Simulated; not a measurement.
Calculated with an electronic-structure code (gas phase, PBE0-D4/def2-TZVP geometries, no zero-point term in ΔE). CCSD(T)/CBS adds triple-zeta CCSD(T) − MP2 to the extrapolated MP2 energy (def2 sets, frozen cores). This one scheme is used for every species. Functionals use def2-TZVPP. B3LYP here is the variant with VWN-RPA as its local correlation; programs differ in this. One conformer a species, not always the lowest.

Consider the ligand exchange at the Al–C bond: `B/C=[CH]/[AlH][SiH3]` + NH₃ → `[NH2][AlH][SiH3]` + `BC=C`.

| level | ΔE (kJ/mol) |
| --- | --- |
| B3LYP | -106.3 |
| MP2/def2-QZVPP | -99.7 |

(1) What does CCSD(T)/CBS give? (Estimate.)

Largest T1 diagnostic among the species: 0.013.

## Answers

(1) The calculation gave: -98.3 kJ/mol. The listed levels differ from it by -8.0, -1.4 kJ/mol.

In def2-TZVPP, CCSD(T) changes the Hartree–Fock value by +8.4 kJ/mol (the triples alone add +1.8 kJ/mol) and MP2 changes it by +7.2 kJ/mol. The D4 term adds +5.3 kJ/mol with B3LYP and +3.2 kJ/mol with PBE0; it sums over pairs of atoms, weighted by their polarisabilities, and B3LYP, whose exchange is more repulsive, gets the larger term.

CCSD(T)/CBS has its own doubt, a few kJ/mol and more with outer-core shells, so smaller differences from it don't rank the levels.

Wall times of runs on species here (4 to 13 atoms): PBE0-D4/def2-TZVPP single point (4 runs), 0.46 to 3.4 s each on 2 to 4 threads; PBE0-D4/def2-TZVP vibrational analysis (3 runs), 7.5 to 72 s each on 2 threads. They ran on various AMD EPYC and Arm Neoverse processors (where recorded). Some hosts were shared, so the times are rough. The program was a development build.
